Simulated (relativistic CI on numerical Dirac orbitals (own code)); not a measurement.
**Th⁶²⁺: computed level list**

Method of calculation: Dirac-Coulomb-Breit CI, KLI orbitals optimised for each configuration, QED by a radiative potential, unscaled Slater integrals (own radial code, finite nucleus).

Configurations in the expansion (outside the closed core [Ne]): 3s2 3p6 3d10, 3s2 3p6 3d9 4s, 3s2 3p6 3d9 4p, 3s2 3p6 3d9 4d, 3s2 3p5 3d10 4s, 3s2 3p6 3d9 4f, 3s2 3p5 3d10 4p, 3s2 3p6 3d8 4s2, 3s2 3p5 3d10 4d, 3s2 3p6 3d8 4s 4p, 3s 3p6 3d10 4s, 3s2 3p6 3d9 5s, 3s2 3p5 3d10 4f, 3s2 3p6 3d8 4p2, 3s2 3p6 3d8 4s 4d, 3s2 3p6 3d9 5p, 3s2 3p5 3d9 4s2, 3s 3p6 3d10 4p, 3s2 3p6 3d8 4p 4d, 3s2 3p6 3d9 5d, 3s2 3p6 3d9 5f, 3s2 3p5 3d9 4s 4p, 3s2 3p6 3d9 5g, 3s2 3p6 3d8 4d2, 3s 3p6 3d10 4d, 3s2 3p5 3d9 4p2, 3s2 3p5 3d9 4s 4d, 3s2 3p4 3d10 4s2, 3s 3p6 3d9 4s2, 3s2 3p5 3d10 5s, 3s 3p6 3d10 4f, 3s2 3p6 3d9 6s, 3s2 3p5 3d9 4p 4d, 3s2 3p6 3d9 6p, 3s2 3p5 3d10 5p, 3s2 3p6 3d9 6d. Levels of other configurations are missing.

| No. | Configuration | Term | J | E (eV) | % | Lifetime (s) | jj configuration (%) |
| --- | --- | --- | --- | --- | --- | --- | --- |
| 41 | 3s2 3p6 3d9 4f | 3P° | 1 | 3452.85 | 69 | 1.68e-12 | 3d5/2^5 4f5/2 (95) |
| 42 | 3s2 3p6 3d9 4f | 3H° | 5 | 3457.39 | 52 | 1.96e-12 | 3d5/2^5 4f5/2 (100) |
| 43 | 3s2 3p6 3d9 4f | 3D° | 2 | 3459.67 | 55 | 1.95e-12 | 3d5/2^5 4f5/2 (97) |
| 44 | 3s2 3p6 3d9 4f | 3F° | 3 | 3463.68 | 55 | 1.92e-12 | 3d5/2^5 4f5/2 (98) |
| 45 | 3s2 3p6 3d9 4f | 3G° | 4 | 3464.81 | 51 | 1.88e-12 | 3d5/2^5 4f5/2 (100) |
| 46 | 3s2 3p6 3d9 4f | 3H° | 6 | 3473.39 | 100 | 3.19e-12 | 3d5/2^5 4f7/2 (100) |
| 47 | 3s2 3p6 3d9 4f | 1D° | 2 | 3475.42 | 55 | 3.09e-12 | 3d5/2^5 4f7/2 (97) |
| 48 | 3s2 3p6 3d9 4f | 3F° | 4 | 3481.53 | 64 | 3.07e-12 | 3d5/2^5 4f7/2 (100) |
| 49 | 3s2 3p6 3d9 4f | 3G° | 5 | 3483.60 | 83 | 3.00e-12 | 3d5/2^5 4f7/2 (100) |
| 50 | 3s2 3p6 3d9 4f | 1F° | 3 | 3484.44 | 48 | 2.94e-12 | 3d5/2^5 4f7/2 (97) |
| 51 | 3s2 3p6 3d9 4f | 3D° | 1 | 3508.30 | 43 | 1.73e-15 | 3d5/2^5 4f7/2 (90) |
| 52 | 3s2 3p6 3d9 4f | 3H° | 4 | 3627.46 | 85 | 1.94e-12 | 3d3/2^3 3d5/2^6 4f5/2 (100) |
| 53 | 3s2 3p6 3d9 4f | 3F° | 2 | 3630.76 | 48 | 1.96e-12 | 3d3/2^3 3d5/2^6 4f5/2 (97) |
| 54 | 3s2 3p6 3d9 4f | 3G° | 3 | 3637.68 | 70 | 1.85e-12 | 3d3/2^3 3d5/2^6 4f5/2 (100) |
| 55 | 3s2 3p6 3d9 4f | 3P° | 2 | 3643.64 | 45 | 3.08e-12 | 3d3/2^3 3d5/2^6 4f7/2 (97) |
| 56 | 3s2 3p6 3d9 4f | 3H° | 5 | 3647.48 | 46 | 3.09e-12 | 3d3/2^3 3d5/2^6 4f7/2 (100) |
| 57 | 3s2 3p6 3d9 4f | 3F° | 3 | 3651.94 | 41 | 3.02e-12 | 3d3/2^3 3d5/2^6 4f7/2 (100) |
| 58 | 3s2 3p6 3d9 4f | 3G° | 4 | 3653.72 | 46 | 3.00e-12 | 3d3/2^3 3d5/2^6 4f7/2 (100) |
| 59 | 3s2 3p6 3d9 4f | 1P° | 1 | 3661.14 | 62 | 1.03e-15 | 3d3/2^3 3d5/2^6 4f5/2 (95) |
| 60 | 3s2 3p5 3d10 4p | 3D | 3 | 3665.37 | 100 | 1.56e-13 | 3p3/2^3 4p3/2 (100) |
| 61 | 3s2 3p5 3d10 4p | 1P | 1 | 3665.62 | 56 | 1.61e-13 | 3p3/2^3 4p3/2 (100) |
| 62 | 3s2 3p5 3d10 4p | 3P | 2 | 3672.33 | 67 | 1.53e-13 | 3p3/2^3 4p3/2 (100) |
| 63 | 3s2 3p5 3d10 4p | 1S | 0 | 3698.64 | 62 | 1.66e-13 | 3p3/2^3 4p3/2 (98) |
| 64 | 3s2 3p5 3d10 4d | 3P° | 0 | 3860.78 | 100 | 1.49e-13 | 3p3/2^3 4d3/2 (100) |
| 65 | 3s2 3p5 3d10 4d | 3P° | 1 | 3866.65 | 60 | 3.54e-14 | 3p3/2^3 4d3/2 (99) |
| 66 | 3s2 3p5 3d10 4d | 3F° | 3 | 3867.51 | 53 | 1.35e-13 | 3p3/2^3 4d3/2 (100) |
| 67 | 3s2 3p5 3d10 4d | 3D° | 2 | 3871.96 | 54 | 1.36e-13 | 3p3/2^3 4d3/2 (100) |
| 68 | 3s2 3p5 3d10 4d | 3F° | 4 | 3926.48 | 100 | 2.17e-13 | 3p3/2^3 4d5/2 (100) |
| 69 | 3s2 3p5 3d10 4d | 1D° | 2 | 3929.43 | 48 | 2.28e-13 | 3p3/2^3 4d5/2 (100) |
| 70 | 3s2 3p5 3d10 4d | 1P° | 1 | 3929.49 | 63 | 3.31e-15 | 3p3/2^3 4d5/2 (99) |
| 71 | 3s2 3p5 3d10 4d | 3D° | 3 | 3933.60 | 71 | 2.22e-13 | 3p3/2^3 4d5/2 (100) |
| 72 | 3s2 3p5 3d10 4s | 3P° | 0 | 4064.36 | 100 | 3.32e-14 | 3p1/2 3p3/2^4 4s (100) |
| 73 | 3s2 3p5 3d10 4s | 3P° | 1 | 4066.64 | 66 | 2.43e-14 | 3p1/2 3p3/2^4 4s (100) |
| 74 | 3s2 3p5 3d10 4f | 3D | 1 | 4126.64 | 100 | 2.67e-13 | 3p3/2^3 4f5/2 (100) |
| 75 | 3s2 3p5 3d10 4f | 3G | 4 | 4134.78 | 55 | 2.30e-13 | 3p3/2^3 4f5/2 (100) |
| 76 | 3s2 3p5 3d10 4f | 3D | 2 | 4134.99 | 64 | 2.61e-13 | 3p3/2^3 4f5/2 (89) |
| 77 | 3s2 3p5 3d10 4f | 3F | 3 | 4140.48 | 53 | 2.41e-13 | 3p3/2^3 4f5/2 (99) |
| 78 | 3s2 3p5 3d10 4f | 3G | 5 | 4149.45 | 100 | 2.43e-13 | 3p3/2^3 4f7/2 (100) |
| 79 | 3s2 3p5 3d10 4f | 1F | 3 | 4155.00 | 48 | 2.65e-13 | 3p3/2^3 4f7/2 (99) |
| 80 | 3s2 3p5 3d10 4f | 3F | 4 | 4160.49 | 71 | 2.48e-13 | 3p3/2^3 4f7/2 (100) |
| 81 | 3s2 3p5 3d10 4f | 1D | 2 | 4164.78 | 66 | 1.55e-13 | 3p3/2^3 4f7/2 (89) |
| 82 | 3s2 3p5 3d10 4p | 3D | 1 | 4202.43 | 73 | 3.32e-14 | 3p1/2 3p3/2^4 4p1/2 (99) |
| 83 | 3s2 3p5 3d10 4p | 3P | 0 | 4223.34 | 63 | 3.56e-14 | 3p1/2 3p3/2^4 4p1/2 (100) |
| 84 | 3s2 3p6 3d9 5s | 3D | 3 | 4307.80 | 100 | 3.06e-14 | 3d5/2^5 5s (100) |
| 85 | 3s2 3p6 3d9 5s | 1D | 2 | 4308.77 | 60 | 3.06e-14 | 3d5/2^5 5s (100) |
| 86 | 3s2 3p6 3d9 5p | 3P° | 2 | 4375.98 | 50 | 3.40e-14 | 3d5/2^5 5p1/2 (100) |
| 87 | 3s2 3p6 3d9 5p | 3F° | 3 | 4376.45 | 45 | 3.39e-14 | 3d5/2^5 5p1/2 (100) |
| 88 | 3s 3p6 3d10 4s | 3S | 1 | 4395.32 | 98 | 3.73e-14 | 3s 4s (98) |
| 89 | 3s 3p6 3d10 4s | 1S | 0 | 4413.92 | 99 | 3.89e-14 | 3s 4s (99) |
| 90 | 3s2 3p6 3d9 5s | 3D | 2 | 4478.34 | 57 | 2.67e-14 | 3d3/2^3 3d5/2^6 5s (97) |
| 91 | 3s2 3p6 3d9 5s | 3D | 1 | 4478.48 | 99 | 3.04e-14 | 3d3/2^3 3d5/2^6 5s (99) |
| 92 | 3s2 3p5 3d10 4p | 3D | 2 | 4497.65 | 48 | 3.71e-14 | 3p1/2 3p3/2^4 4p3/2 (96) |
| 93 | 3s2 3p5 3d10 4p | 3P | 1 | 4498.28 | 49 | 3.17e-14 | 3p1/2 3p3/2^4 4p3/2 (97) |
| 94 | 3s2 3p6 3d9 5p | 3F° | 4 | 4514.95 | 100 | 7.13e-14 | 3d5/2^5 5p3/2 (100) |
| 95 | 3s2 3p6 3d9 5p | 1D° | 2 | 4516.04 | 45 | 7.13e-14 | 3d5/2^5 5p3/2 (100) |
| 96 | 3s2 3p6 3d9 5p | 1P° | 1 | 4516.22 | 57 | 3.55e-14 | 3d5/2^5 5p3/2 (99) |
| 97 | 3s2 3p6 3d9 5p | 3D° | 3 | 4517.89 | 72 | 7.11e-14 | 3d5/2^5 5p3/2 (100) |
| 98 | 3s 3p6 3d10 4p | 3P° | 1 | 4537.08 | 65 | 1.10e-14 | 3s 4p1/2 (97) |
| 99 | 3s 3p6 3d10 4p | 3P° | 0 | 4537.32 | 100 | 3.73e-14 | 3s 4p1/2 (100) |
| 100 | 3s2 3p6 3d9 5p | 3F° | 2 | 4546.34 | 74 | 3.31e-14 | 3d3/2^3 3d5/2^6 5p1/2 (100) |
| 101 | 3s2 3p6 3d9 5p | 3D° | 1 | 4548.50 | 47 | 2.09e-14 | 3d3/2^3 3d5/2^6 5p1/2 (98) |
| 102 | 3s2 3p6 3d9 5d | 3P | 1 | 4609.93 | 49 | 5.48e-14 | 3d5/2^5 5d3/2 (99) |
| 103 | 3s2 3p6 3d9 5d | 3G | 4 | 4611.91 | 50 | 5.43e-14 | 3d5/2^5 5d3/2 (100) |
| 104 | 3s2 3p6 3d9 5d | 3D | 2 | 4613.03 | 50 | 5.47e-14 | 3d5/2^5 5d3/2 (100) |
| 105 | 3s2 3p6 3d9 5d | 3F | 3 | 4614.26 | 50 | 5.45e-14 | 3d5/2^5 5d3/2 (100) |
| 106 | 3s2 3p6 3d9 5d | 1P | 1 | 4640.12 | 57 | 4.15e-14 | 3d5/2^5 5d5/2 (100) |
| 107 | 3s2 3p6 3d9 5d | 3G | 5 | 4640.88 | 100 | 4.26e-14 | 3d5/2^5 5d5/2 (100) |
| 108 | 3s2 3p6 3d9 5d | 3D | 3 | 4643.37 | 61 | 4.27e-14 | 3d5/2^5 5d5/2 (100) |
| 109 | 3s2 3p6 3d9 5d | 1D | 2 | 4643.92 | 49 | 4.30e-14 | 3d5/2^5 5d5/2 (100) |
| 110 | 3s2 3p6 3d9 5d | 3F | 4 | 4644.38 | 81 | 4.29e-14 | 3d5/2^5 5d5/2 (100) |

Energies count from the lowest computed level; ° marks odd parity; lifetimes are radiative, by E1, M1, E2, M2 decay to levels of this space only. Filled j subshells are mostly left out of the jj labels.

The mean weight of the leading LS term, summed over parents, in these 70 levels is 66 %, and that of the leading jj configuration (from the same eigenvectors) 99 %, so jj coupling describes them better and the LS labels are nominal.

At this charge energies of transitions that change n are usually good to better than 1 %, and those within a shell (Δn = 0) to a few per cent.

LS names give the leading component of a level, which can be under half, so a name can repeat, a term be missing and a line seem to break the LS rules.

Time and hardware: the run behind this took 3.9 s on one thread (processor not recorded).
